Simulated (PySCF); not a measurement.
C8H10N2Si.
Atom-mapped SMILES: `[CH2:1]=[C:2]([CH3:3])[C:4]#[C:5][c:6]1[n:7][cH:8][cH:9][n:10]1[SiH3:11]` (hydrogens: H12, H13 on C1; H14, H15, H16 on C3; H17 on C8; H18 on C9; H19, H20, H21 on Si11)

Geometry (PBE0-D3(BJ)/def2-SVP, Å), atoms numbered from 1 in this order:
```
atom  x, y, z in Å
C1     2.7229   -1.7697    0.4978
C2     2.5393   -0.4498    0.3091
C3     3.6688    0.5431    0.2973
C4     1.2325    0.0843    0.1072
C5     0.1379    0.5916   -0.0704
C6    -1.1757    1.0833   -0.2640
N7    -1.5399    2.3266   -0.5073
C8    -2.8950    2.2935   -0.6147
C9    -3.3644    1.0119   -0.4350
N10   -2.2593    0.2249   -0.2079
Si11  -2.1852   -1.5333    0.0942
H12    3.7253   -2.1753    0.6537
H13    1.8826   -2.4672    0.5006
H14    4.6339    0.0421    0.4531
H15    3.5299    1.2984    1.0865
H16    3.7006    1.0834   -0.6615
H17   -3.4758    3.1926   -0.8172
H18   -4.3720    0.6024   -0.4485
H19   -1.5826   -1.7871    1.4297
H20   -3.6026   -1.9858    0.0554
H21   -1.3877   -2.1905   -0.9751
```

All values: PBE0/pcSseg-1 (PySCF, non-relativistic), on one gas-phase PBE0-D3(BJ)/def2-SVP geometry that isn't relaxed in the solvent. The solvent is an IEF-PCM continuum (cavity from Bondi-type radii × 1.2). Only the electrostatic response of the medium enters.

Gas phase at PBE0/pcSseg-1: HOMO -6.20 eV, LUMO -1.39 eV, dipole 3.31 D.

Q: What does the continuum do to the energy, the frontier levels and the dipole at PBE0/pcSseg-1 in cyclohexane and acetone?

A: 
```tsv
solvent	ε	E(solvent) − E(gas) (kcal/mol)	polarisation term (kcal/mol)	distortion of the solute (kcal/mol)	HOMO (eV)	LUMO (eV)	dipole (D)
cyclohexane	2.017	-2.88	-3.11	0.23	-6.23	-1.41	3.80
acetone	20.49	-7.34	-9.01	1.67	-6.33	-1.50	4.66
```

The polarisation term is half the interaction of the solute with the surface charges that it induces; the rest is the cost of distorting the solute's density. The sum is the electrostatic part of solvation alone. From cyclohexane to acetone the lowering changes by a factor 2.55, Onsager's factor (ε − 1)/(2ε + 1) by 2.30 and ε itself by 10.2.

Q: Which radius a makes the point-dipole formula ΔE = −[(ε − 1)/(2ε + 1)]·μ²/a³ give the value in acetone, with the gas-phase dipole?

A: μ = 1.303 au and |ΔE| = 0.01169 Eh give a = 2.15 Å; the farthest nucleus lies 4.79 Å from the centroid of the nuclei, so such a sphere wouldn't even hold the nuclei. The formula assumes a rigid point dipole at the centre of a sphere.

Q: Give the dipole vector in the frame of the coordinates (D, pointing from negative to positive charge), gas and acetone.

A: Gas (-0.71, -3.20, 0.51), solvent (-1.01, -4.50, 0.70). Its length changes by +41 % and its direction by less than 1°.

Q: Which Hirshfeld charges (PBE0/pcSseg-1) respond most in acetone (means over atoms taken as equivalent)?

A: 
```json
{"atoms": "N7", "environment": "pyridine-type nitrogen", "gas (e)": "-0.195", "solvent (e)": "-0.238", "change": "-0.043"}
{"atoms": "C5", "environment": "alkyne carbon", "gas (e)": "-0.055", "solvent (e)": "-0.074", "change": "-0.019"}
{"atoms": "H18", "environment": "aromatic hydrogen", "gas (e)": "+0.061", "solvent (e)": "+0.077", "change": "+0.016"}
{"atoms": "C9", "environment": "aromatic CH next to a ring nitrogen", "gas (e)": "-0.031", "solvent (e)": "-0.019", "change": "+0.012"}
{"atoms": "C6", "environment": "substituted aromatic carbon", "gas (e)": "+0.082", "solvent (e)": "+0.072", "change": "-0.010"}
{"atoms": "C8", "environment": "aromatic CH next to a ring nitrogen", "gas (e)": "-0.036", "solvent (e)": "-0.046", "change": "-0.010"}
```

Q: How do the nuclear quadrupole coupling constants eQVzz/h respond in acetone?

A: 
```csv
nucleus,Q (barn),gas (MHz),solvent (MHz),η gas,η solvent
14N at N7,0.02044,-4.68,-4.42,0.12,0.06
14N at N10,0.02044,-1.99,-1.81,0.67,0.85
```

Timing: 3 timed runs behind this (PBE0/pcSseg-1 NMR shielding; inputs of 21 atoms) took 42 to 49 s of wall time each, on one thread of Arm Neoverse V2. The hosts were shared with other jobs.
